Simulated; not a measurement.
Two members of one family (Series BH2X), computed with an electronic-structure code in the gas phase. The two geometries come from different levels. Binding counts from free atoms in the multiplicity of their measured ground term, without zero-point energy. The structures are stationary points that may keep the symmetry of their start.

First: BH2(OEt) (singlet, charge 0, r2SCAN-D4/def2-SVP geometry).

```xyz
11

B     1.446   -0.514   -1.237
H     2.013   -1.174   -0.386
H     1.709   -0.593   -2.414
O     0.480    0.351   -0.889
C     0.054    0.532    0.461
C    -1.368    0.040    0.629
H     0.743    0.003    1.143
H     0.119    1.611    0.677
H    -1.724    0.239    1.651
H    -2.040    0.550   -0.079
H    -1.432   -1.044    0.445
```

| level | HOMO (eV) | LUMO (eV) | gap (eV) | binding per atom (eV) |
| --- | --- | --- | --- | --- |
| PBE-D4/def2-SVP | -6.89 | -1.13 | 5.76 | 4.11 |
| PBE0-D4/def2-SVP | -8.41 | -0.10 | 8.31 | 4.05 |
| PBE0-D4/def2-TZVP | -8.50 | -0.32 | 8.17 | 4.01 |
| BHLYP-D4/def2-TZVP | -9.94 | 0.61 | 10.55 | 3.91 |
| ωB97M-V/def2-TZVP | -10.86 | 1.49 | 12.36 | 4.01 |

Second: BH2(NMe2) (singlet, charge 0, PBE-D4/def2-SVP geometry).

| atom | x (Å) | y (Å) | z (Å) |
| --- | --- | --- | --- |
| B1 | -0.302 | 0.777 | -1.359 |
| H2 | -0.544 | 0.132 | -2.364 |
| H3 | -0.283 | 1.995 | -1.357 |
| N4 | -0.037 | 0.094 | -0.165 |
| C5 | 0.263 | 0.768 | 1.089 |
| C6 | -0.034 | -1.356 | -0.059 |
| H7 | -0.480 | 0.501 | 1.875 |
| H8 | 0.247 | 1.862 | 0.945 |
| H9 | 1.267 | 0.474 | 1.473 |
| H10 | -0.265 | -1.809 | -1.041 |
| H11 | 0.958 | -1.732 | 0.281 |
| H12 | -0.789 | -1.706 | 0.681 |

Task: Estimate how these quantities change from the first to the second (second minus first).

Result: 
```json
{"level": "PBE-D4/def2-SVP", "Δ HOMO (eV)": "0.76", "Δ LUMO (eV)": "0.54", "Δ gap (eV)": "-0.22", "Δ binding per atom (eV)": "-0.11"}
{"level": "PBE0-D4/def2-SVP", "Δ HOMO (eV)": "1.04", "Δ LUMO (eV)": "0.49", "Δ gap (eV)": "-0.55", "Δ binding per atom (eV)": "-0.10"}
{"level": "PBE0-D4/def2-TZVP", "Δ HOMO (eV)": "1.08", "Δ LUMO (eV)": "0.43", "Δ gap (eV)": "-0.66", "Δ binding per atom (eV)": "-0.10"}
{"level": "BHLYP-D4/def2-TZVP", "Δ HOMO (eV)": "1.39", "Δ LUMO (eV)": "0.38", "Δ gap (eV)": "-1.02", "Δ binding per atom (eV)": "-0.09"}
{"level": "ωB97M-V/def2-TZVP", "Δ HOMO (eV)": "1.14", "Δ LUMO (eV)": "0.34", "Δ gap (eV)": "-0.80", "Δ binding per atom (eV)": "-0.11"}
```

Wall times: PBE-D4/def2-SVP single point (2 runs, 11 to 12 atoms), 0.8 to 2.3 s each on 2 to 4 threads; PBE0-D4/def2-SVP single point (2 runs, 11 to 12 atoms), 0.75 to 3.1 s each on 2 to 4 threads; BHLYP-D4/def2-TZVP single point (2 runs, 11 to 12 atoms), 1.8 to 3.9 s each on 2 to 4 threads; PBE0-D4/def2-TZVP single point (6 runs, 11 to 12 atoms), 1.9 to 7 s each on 2 to 4 threads; wB97M-V/def2-TZVP single point (2 runs, 11 to 12 atoms), 5.5 to 9.5 s each on 2 to 4 threads; PBE-D4/def2-SVP relaxation (12 atoms), 15 s on 4 threads; r2SCAN-D4/def2-SVP relaxation (11 atoms), 24 s on 2 threads. They ran on AMD EPYC 7R13 or Intel Xeon at 2.5 GHz. This isn't a like-for-like benchmark. The hosts were shared with other jobs. The program was a development build.
